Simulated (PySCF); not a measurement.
Computed shifts of a molecule C₃H₈BFO, KT2/pcSseg-1 in PySCF, GIAO, gas phase, equivalent atoms averaged, in ppm (number of nuclei): ¹³C: 81.1 (1), 57.7 (1), -2.4 (1). ¹⁹F: -324.2 (1). ¹H: 4.64 (2), 4.16 (3), 0.82 (3). References: ¹³C against TMS (σ = 185.1 ppm); ¹⁷O against H2O (σ = 330.4 ppm); ¹¹B against BF3 (σ = 89.8 ppm); ¹⁹F against CFCl3 (σ = 127.1 ppm); ¹H against TMS (σ = 31.47 ppm), references at their B3LYP-D3(BJ)/def2-TZVP geometries, non-relativistic. Coordinates come from a PBE0-D3(BJ)/def2-SVP optimisation. The geometry has at least one imaginary mode, so it is a saddle point at that level. One conformer was computed; it need not be the lowest.

Task: Which molecule gave these data?
(A) CB(O)[C@H](C)F
(B) COB(C)CF
(C) CCOB(C)F
(D) CCB(O)CF

Result: B, COB(C)CF
